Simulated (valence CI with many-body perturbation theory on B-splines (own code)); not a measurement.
## Missing levels of Ac LI

Computed by valence CI with perturbative core correlation (CI+MBPT): three valence electrons over a frozen Dirac-Fock core [Kr], a basis of 7 s, 7 p, 8 d, 6 f, 4 g, 1 h functions for each j, with the one-electron correlation potential Σ1, the two-electron term Σ2, the three-electron term Σ3, Breit, model QED; selected CI, second order for the rest, scaled by the run's own slope (own B-spline code, finite nucleus).

The last digits are not significant, and no measured levels were compared; by estimate large intervals hold to a few tenths of a per cent, small ones and those within an open d or f shell to about a per cent. The list stops below the first excitations out of the core.

| Level | E (cm⁻¹) |
| --- | --- |
| (4d3/2^3) J=3/2 | 0 |
| (4d3/2^2 4d5/2) J=5/2 [a] | ? |
| (4d3/2^2 4d5/2) J=3/2 | 386460 |
| (4d3/2^2 4d5/2) J=9/2 | 407250 |
| (4d3/2^2 4d5/2) J=7/2 | 407690 |
| (4d3/2^2 4d5/2) J=1/2 | 409260 |
| (4d3/2^2 4d5/2) J=5/2 [b] | 504880 |
| (4d3/2 4d5/2^2) J=7/2 [a] | ? |
| (4d3/2 4d5/2^2) J=9/2 | 785340 |
| (4d3/2 4d5/2^2) J=3/2 [a] | ? |
| (4d3/2 4d5/2^2) J=1/2 | 814760 |
| (4d3/2 4d5/2^2) J=5/2 [a] | 816970 |
| (4d3/2 4d5/2^2) J=11/2 | ? |
| (4d3/2 4d5/2^2) J=5/2 [b] | 857340 |
| (4d3/2 4d5/2^2) J=7/2 [b] | 858020 |
| (4d3/2 4d5/2^2) J=3/2 [b] | ? |
| (4d5/2^3) J=9/2 | ? |
| (4d5/2^3) J=3/2 | 1236900 |
| (4d5/2^3) J=5/2 | 1278400 |

Levels are named by their leading jj configuration (3d3/2^4 stands for four electrons in 3d with j = 3/2), which in mixed levels can hold well under half, so a name can repeat and another be missing. Letters in brackets count levels of one name in rising energy.

The levels stand in rising order. What does the calculation give for the missing energies?

(4d3/2^2 4d5/2) J=5/2 [a] 363720; (4d3/2 4d5/2^2) J=7/2 [a] 763660; (4d3/2 4d5/2^2) J=3/2 [a] 802150; (4d3/2 4d5/2^2) J=11/2 824410; (4d3/2 4d5/2^2) J=3/2 [b] 940170; (4d5/2^3) J=9/2 1184700.

The calculation behind this took 32 s of wall time on one thread of Intel Xeon at 2.3 GHz. The host was shared with other jobs.
